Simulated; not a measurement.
Reaction (ligand exchange at a Zn–O bond): `[OH][Zn][O][SiH3]` + H–F → `[F][Zn][O][SiH3]` + H₂O

Computed with an electronic-structure code on PBE0-D4/def2-TZVP structures; ΔE is electronic, products minus reactants. CCSD(T)/CBS is the MP2 limit (def2-TZVPP, def2-QZVPP) plus CCSD(T) − MP2 in def2-TZVPP, frozen cores. This one scheme is used for every species. DFT in def2-TZVPP. Scalar relativity is left out up to krypton. Each species was taken in one conformer, which may not be the lowest.

`[OH][Zn][O][SiH3]`:

```xyz
8

O    -2.675    1.784    0.517
Zn   -1.166    1.008    0.042
O     0.403    0.398   -0.453
Si    1.460   -0.809   -0.207
H    -3.448    1.217    0.497
H     2.696   -0.545   -0.990
H     1.829   -0.933    1.234
H     0.899   -2.121   -0.640
```

H–F:

Z-matrix (Å, degrees):
```
F
H 1 0.920
```

`[F][Zn][O][SiH3]`:

Cartesian coordinates in Å:
```
F -1.820 3.255 -0.040
Zn -0.758 1.888 0.085
O 0.364 0.559 0.239
Si 0.513 -1.042 -0.013
H 1.876 -1.466 0.400
H -0.491 -1.810 0.779
H 0.316 -1.385 -1.450
```

H₂O:

Z-matrix (Å, degrees):
```
O
H 1 0.960
H 1 0.960 2 105.1
```

CCSD(T)/CBS gives -7.0 kcal/mol.

Task: Another level gave -6.8 kcal/mol. Which?
A. LDA (SPW92)/def2-TZVPP
B. LC-ωPBE/def2-TZVPP
C. HF/def2-TZVPP
D. CCSD/def2-TZVPP

Result: D. CCSD/def2-TZVPP -6.8, LDA (SPW92) -4.8, HF/def2-TZVPP -10.2, LC-ωPBE -7.7 kcal/mol.

Largest T1 diagnostic among the species: 0.017.

From BLYP to BHLYP (50 % exact exchange), in def2-TZVPP and without D4, ΔE moves by −0.8 kcal/mol. Leaving LDA and LC-ωPBE aside and taking each functional with its dispersion term where it has one, the values, not all of them listed here, spread over 1.6 kcal/mol, from BHLYP-D4 to PBE-D4. LDA lies +1.9 kcal/mol from PBE without D4. In def2-TZVPP, CCSD(T) changes the Hartree–Fock value by +4.1 kcal/mol (the triples alone add +0.6 kcal/mol) and MP2 by +5.1 kcal/mol.

Wall-clock times of runs on species here (2 to 8 atoms): CCSD(T)/def2-TZVPP single point (2 runs), 0.25 to 0.3 s each on 2 threads; CCSD(T)/def2-QZVPP single point (2 runs), 0.75 to 1.4 s each on 2 threads; LC-wPBE/def2-TZVPP single point (2 runs), 1.6 to 2.3 s each on 4 threads; PBE0-D4/def2-TZVP vibrational analysis (4 runs), 0.8 to 75 s each on 2 to 4 threads. The processor was Arm Neoverse V2 (where recorded). Some hosts were shared, so the times are rough. The program was a development build.
